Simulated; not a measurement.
Species: neutral dubnium. Configuration: [Rn] 5f14 6d3 7s2 (the NIST ground configuration). All-electron calculation, scalar-relativistic Kohn-Sham, PBE, spin-polarised, spherical densities, finite nucleus; open shells are filled with parallel spins first (spin-orbit coupling, left out, can overturn this in heavy ions); Fermi nuclear charge, rms radius 5.96 fm (estimated from 0.836 A^(1/3) + 0.57 fm). Program: a radial shooting solver on a logarithmic mesh with Libxc functionals.

Unscreened Slater integrals over Kohn-Sham orbitals (cm^-1). They are taken over the spin-up orbitals.

integral,value
"F0(6d,6d)",79694
"F2(6d,6d)",40242
"F4(6d,6d)",26104
"F0(6d,7s)",69809
"G2(6d,7s)",28442
"F0(6d,5f)",103750
"F2(6d,5f)",27296
"F4(6d,5f)",13167
"G1(6d,5f)",11507
"G3(6d,5f)",9164.7
"G5(6d,5f)",7054.5
"F0(6d,6p)",97751
"F2(6d,6p)",42797
"G1(6d,6p)",45005
"G3(6d,6p)",27906
"F0(7s,7s)",64270
"F0(7s,5f)",82403
"G3(7s,5f)",3525.1
"F0(7s,6p)",79185
"G1(7s,6p)",8429.7
"F0(5f,5f)",221040
"F2(5f,5f)",110550
"F4(5f,5f)",72716
"F6(5f,5f)",53628
"F0(5f,6p)",162010
"F2(5f,6p)",67059
"G2(5f,6p)",38210
"G4(5f,6p)",28993
"F0(6p,6p)",139280
"F2(6p,6p)",76024

Derived for the open shells (J is the average intra-shell exchange parameter used in DFT+U). 6d: Racah B = F2/49 - 5 F4/441 = 525.3 cm^-1, C = 35 F4/441 = 2072 cm^-1, C/B = 3.94, F4/F2 = 0.649, J = (F2 + F4)/14 = 4739 cm^-1.

Time and hardware: the run behind this needed 0.43 s (wall time) on one thread (processor not recorded).
